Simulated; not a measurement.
A set of 12 reactions (isomerisation), with CCSD(T)/CBS values in kJ/mol:

```json
{"reaction": "`C[Si@H]1[SiH2][C@H]1F` → `FC1C[SiH2][SiH2]1`", "ΔE": "-71.1"}
{"reaction": "`c1ccoc1` → `C=C1C=C1O`", "ΔE": "249.1"}
{"reaction": "`[SiH3]SC1CO1` → `C[SiH](S)C=O`", "ΔE": "-150.3"}
{"reaction": "`C[Si](F)(F)[GeH3]` → `F[SiH](F)[CH2][GeH3]`", "ΔE": "12.8"}
{"reaction": "`F[C@H]1C[C@@H]1F` → `C=CC(F)F`", "ΔE": "-76.2"}
{"reaction": "`N/C(O)=[N]\\[AlH2]` → `C=[N][Al]([NH2])[OH]`", "ΔE": "-210.9"}
{"reaction": "`C[SiH2]C(F)Br` → `C[Si](C)(F)Br`", "ΔE": "-418.9"}
{"reaction": "`C=N[SiH]1[CH2][Al]1[OH]` → `O=[CH][Al]1[NH][CH]1[SiH3]`", "ΔE": "218.9"}
{"reaction": "`[NH2][Al]([Cl])[CH2][SiH3]` → `[NH2][AlH][CH2][SiH2]Cl`", "ΔE": "64.8"}
{"reaction": "`C=CN[SiH2]C` → `C=CN(C)[SiH3]`", "ΔE": "69.2"}
{"reaction": "`O/C=C1\\[SiH2][SiH]1F` → `FC1=C[SiH2]O[SiH2]1`", "ΔE": "-225.3"}
{"reaction": "`[SiH3]C1=CO1` → `C#C[SiH2]O`", "ΔE": "-364.2"}
```

Computed with an electronic-structure code on PBE0-D4/def2-TZVP structures; ΔE is electronic, products minus reactants. CBS: MP2 limit from def2 TZ/QZ plus the TZ coupled-cluster correction, frozen cores. This one scheme is used for every species. Double bonds are as drawn, so ΔE can hold a change between cis and trans. Functionals use def2-TZVPP. B3LYP here is the variant with VWN-RPA as its local correlation; programs differ in this. For Br, Ge outer-core shells are correlated without core-valence functions, which leaves a few kJ/mol of doubt a bond. Scalar relativity is left out up to krypton. Each species was taken in one conformer, which may not be the lowest. Close contacts that the SMILES don't draw, and that count in the energies: H···Si 1.62 Å in `C[Si@H]1[SiH2][C@H]1F`; H···Si 1.62 Å in `O/C=C1\[SiH2][SiH]1F`.

(1) Give the mean, mean absolute and largest difference (level minus CCSD(T)/CBS, kJ/mol) for: PBE0-D4, B3LYP-D4, B2PLYP, PBE, PBE0, B3LYP, MP2/def2-TZVPP, SCS-MP2/def2-TZVPP, HF/def2-QZVPP, MP2/def2-QZVPP, SCS-MP2/def2-QZVPP, HF/CBS(def2), MP2/CBS(def2), CCSD/CBS(def2). (Estimate.)

The largest T1 diagnostic in the set is 0.024, for `[SiH3]C1=CO1` (customary mark 0.02).

CCSD(T)/CBS is a level of theory with its own doubt, and the functionals carry their triple-zeta basis error, so these figures describe this set and don't rank the functionals.

Results:

(1) The program gave:
```tsv
level	mean	mean absolute	largest
PBE0-D4	11.6	13.8	38.9
B3LYP-D4	4.5	9.2	19.4
B2PLYP	2.2	4.3	10.7
PBE	17.7	22.8	58.6
PBE0	11.9	14.2	38.5
B3LYP	5.0	9.8	18.3
MP2/def2-TZVPP	-0.8	5.7	-14.4
SCS-MP2/def2-TZVPP	-3.4	5.6	-13.6
HF/def2-QZVPP	-13.6	17.1	-53.4
MP2/def2-QZVPP	-1.8	6.2	-16.4
SCS-MP2/def2-QZVPP	-4.6	5.8	-16.2
HF/CBS(def2)	-13.7	17.1	-53.7
MP2/CBS(def2)	-2.2	6.7	-18.0
CCSD/CBS(def2)	-3.2	3.9	-16.9
```

Wall-clock times of runs on species here (8 to 14 atoms): PBE0-D4/def2-TZVPP single point (24 runs), 1.1 to 6.5 s each on 2 to 4 threads, plus one NVIDIA H100 GPU for one of the runs; MP2/def2-QZVPP single point (23 runs), 4.1 to 57 s each on 2 to 4 threads, plus one NVIDIA H100 GPU for 5 of the runs; PBE0-D4/def2-TZVP relaxation (24 runs), 12 s to 1.7 min each on 2 to 4 threads, plus one NVIDIA H100 GPU for 6 of the runs; PBE0-D4/def2-TZVP vibrational analysis (9 runs), 46 s to 4.6 min each on 2 to 4 threads, plus one NVIDIA H100 GPU for one of the runs. They ran on various AMD EPYC, Arm Neoverse and Intel Xeon processors (where recorded). Some hosts and some GPUs were shared, so the times are rough. The program was a development build.
